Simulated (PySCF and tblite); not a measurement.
Values are calculated unless marked as measured or tabulated.
5 regioisomers of C8H11ClO2Si:

```json
{"isomer": "A", "SMILES": "[CH3:1][Si:2]([CH3:3])([CH3:4])[c:5]1[cH:6][c:7](=[O:8])[c:9]([Cl:10])[cH:11][o:12]1"}
{"isomer": "B", "SMILES": "[CH3:1][Si:2]([CH3:3])([CH3:4])[c:5]1[cH:6][o:7][cH:8][c:9]([Cl:10])[c:11]1=[O:12]"}
{"isomer": "C", "SMILES": "[CH3:1][Si:2]([CH3:3])([CH3:4])[c:5]1[c:6]([Cl:7])[o:8][cH:9][cH:10][c:11]1=[O:12]"}
{"isomer": "D", "SMILES": "[CH3:1][Si:2]([CH3:3])([CH3:4])[c:5]1[cH:6][c:7](=[O:8])[cH:9][c:10]([Cl:11])[o:12]1"}
{"isomer": "E", "SMILES": "[CH3:1][Si:2]([CH3:3])([CH3:4])[c:5]1[o:6][cH:7][cH:8][c:9](=[O:10])[c:11]1[Cl:12]"}
```

Protocol: conformer search, at most 3 conformers an isomer, GFN2-xTB geometries, energies PBE0/6-31G* (D3(BJ) added where defined), GIAO shieldings PBE0/6-31G*, weights at 298.15 K with GFN2-xTB thermal terms. Programs: PySCF with density fitting and tblite.

(1) What shifts does each isomer give (ppm)?

Unscaled ²⁹Si shifts at such levels can be off by tens of ppm; differences between conformers or isomers are more reliable. Shifts are unscaled: against experiment ¹³C can be off by 15 ppm or more and ¹H by 0.8 ppm. At least one structure keeps an imaginary mode at the tight-binding level. The search found a single conformer for at least one isomer; other rotamers may be missing.

Results:

(1) 
A: ¹H (against TMS): 7.79 (H11, 1H), 6.28 (H6, 1H), 0.24 (H1/H3/H4, 9H). ¹³C (against TMS): 165.8 (C5), 158.8 (C7), 147.0 (C11), 132.1 (C9), 122.5 (C6), -1.0 (C1/C3/C4). ²⁹Si (against TMS): 2.4 (Si2).

B: ¹H (against TMS): 7.73 (H8, 1H), 7.37 (H6, 1H), 0.23 (H1/H3/H4, 9H). ¹³C (against TMS): 163.8 (C11), 148.2 (C6), 146.1 (C8), 130.1 (C9), 124.7 (C5), -1.5 (C1/C3/C4). ²⁹Si (against TMS): 0.2 (Si2).

C: ¹H (against TMS): 7.51 (H9, 1H), 5.93 (H10, 1H), 0.31 (H1/H3/H4, 9H). ¹³C (against TMS): 168.3 (C11), 155.1 (C6), 148.1 (C9), 123.2 (C5), 113.7 (C10), 1.0 (C1/C3/C4). ²⁹Si (against TMS): 4.2 (Si2).

D: ¹H (against TMS): 6.16 (H6, 1H), 6.02 (H9, 1H), 0.24 (H1/H3/H4, 9H). ¹³C (against TMS): 166.8 (C5), 163.2 (C7), 155.7 (C10), 122.9 (C6), 116.2 (C9), -1.0 (C1/C3/C4). ²⁹Si (against TMS): 2.9 (Si2).

E: ¹H (against TMS): 7.66 (H7, 1H), 6.12 (H8, 1H), 0.35 (H1/H3/H4, 9H). ¹³C (against TMS): 162.0 (C5), 158.9 (C9), 148.4 (C7), 138.7 (C11), 115.5 (C8), -1.8 (C1/C3/C4). ²⁹Si (against TMS): 2.3 (Si2).

Time and hardware: the run behind this (23 atoms in its input) needed 7.3 min on one thread of Intel Xeon 6975P-C, with a peak memory of 1.2 GiB. The host was shared, so the time is rough.
